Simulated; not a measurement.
**Which method gave which barrier?**

Saddle point of CH4OSSi, singlet (CH₄OSSi ([O][C]([SiH3])[SH]) → CH₄OSSi ([OH][C]([SiH2])[SH]); bonds formed: H1–O5; bonds broken: H1–Si2), PBE0-D4/def2-TZVP structure:

H1  (-1.053, 0.693, -1.352)
Si2  (0.233, -0.659, -1.118)
C3  (-0.390, 0.539, 0.303)
S4  (-0.132, 0.837, 1.965)
O5  (-1.231, 1.271, -0.296)
H6  (0.057, -2.040, -0.544)
H7  (1.731, -0.509, -1.087)
H8  (0.784, -0.132, 2.128)
(Å)

Basis: def2-TZVPP, with def2-QZVPP for the basis limit; cores frozen in the correlated methods. Extrapolation: Hartree–Fock as exp(−7.88 √X), correlation as X^−2.97. Four methods, as single points on the PBE0-D4 structures, gave these electronic barriers from the start structure: 2.172, 2.347, 2.684, 3.099 eV.

Problem. The methods were, in alphabetical order, BHLYP-D4, HF, PBE-D4, PBE0-D4. Which gave which? (Judge from chemistry; the calculation decides.)

Solution. By the calculation: PBE-D4 2.172; PBE0-D4 2.347; BHLYP-D4 2.684; HF 3.099 eV. For comparison, CCSD(T) at an estimated basis limit (MP2 extrapolated from triple and quadruple zeta, plus CCSD(T) − MP2 in triple zeta) gives 2.533 eV.

The T1 diagnostic stays at or below 0.023. The restricted Hartree–Fock reference is unstable towards an unrestricted one at one or more of these structures. The start structure is not quite a true minimum (one mode of 56i cm⁻¹).

Labels in which every atom is bracketed show which atoms are joined, not bond orders.

For scale, one of the runs: CCSD(T)/def2-TZVPP, 202 basis functions, launched by `dft run in.yaml --threads 4 --pin off --events-out ev --progress --plain --max-ram 9574MiB`. Hardware: 4 CPU threads of an Intel Xeon 6975P-C, shared host. Wall time 12 s; peak host memory 2.6 GiB.
